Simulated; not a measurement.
All-electron atom: Bh in [Rn] 5f14 6d5 7s2.

Method: Dirac Kohn-Sham, PBE, spin-unpolarised, spherical densities, point nucleus; open shells are shared between the two j in proportion to 2j + 1; computed with a radial shooting solver on a logarithmic mesh with Libxc functionals.

Energy parts (hartree):
part                        energy
total                  -41885.2921
kinetic                 57886.3517
electron-nucleus      -114280.6385
Hartree                 15151.3929
exchange-correlation     -642.3982

Orbitals (lengths in bohr, moments of r in powers of bohr; <r^-3> diverges for s and p1/2; r(max) is where P^2 peaks):
orbital	occ.	eigenvalue (hartree)	r(max)	<r^4>	<r^-3>
1s1/2	2	-6253.499	0.005883	8.184e-08	-
2s1/2	2	-1242.808	0.03761	0.00001016	-
2p1/2	2	-1202.336	0.02535	5.511e-06	-
2p3/2	4	-892.8872	0.03652	0.00001446	62070
3s1/2	2	-328.2357	0.1077	0.0003646	-
3p1/2	2	-310.2058	0.09868	0.0003008	-
3p3/2	4	-236.1334	0.1205	0.0006036	16500
3d3/2	4	-210.0820	0.09143	0.0003670	2979
3d5/2	6	-196.7736	0.09686	0.0004403	2062
4s1/2	2	-91.04774	0.2386	0.006942	-
4p1/2	2	-82.65575	0.2337	0.006828	-
4p3/2	4	-61.94790	0.2740	0.01250	4725
4d3/2	4	-49.45984	0.2601	0.01208	826.9
4d5/2	6	-45.97519	0.2707	0.01404	553.3
4f5/2	6	-29.54128	0.2230	0.01204	148.0
4f7/2	8	-28.53689	0.2275	0.01292	135.2
5s1/2	2	-22.31461	0.4792	0.1056	-
5p1/2	2	-18.73390	0.4865	0.1188	-
5p3/2	4	-13.04433	0.5642	0.2192	1289
5d3/2	4	-7.99357	0.5884	0.3092	199.4
5d5/2	6	-7.17350	0.6113	0.3654	130.4
6s1/2	2	-3.58199	0.9753	2.172	-
6p1/2	2	-2.41238	1.039	3.189	-
6p3/2	4	-1.39234	1.247	7.407	212.3
5f5/2	6	-1.39021	0.6807	1.155	23.04
5f7/2	8	-1.24029	0.6948	1.306	20.52
7s1/2	2	-0.27121	2.433	140.3	-
6d3/2	2	-0.20052	1.604	53.85	15.70
6d5/2	3	-0.14041	1.719	86.12	9.014

The highest occupied level is 6d5/2 at -3.821 eV. The density falls to 0.001 e/bohr^3 at r = 4.73 bohr. For comparison, the ionisation energy in NIST's Atomic Spectra Database is 7.7 eV (semi-empirical). In exact Kohn-Sham theory the highest level is minus the ionisation energy, but local and semilocal functionals leave it too shallow, through self-interaction and a potential that decays too fast; potentials with the right tail come closer.

Beside tabulated values, note that spin-unpolarised runs miss the spin-polarisation part of the exchange energy of open shells.

Timing: the calculation behind this took 0.2 s on one thread (processor not recorded).
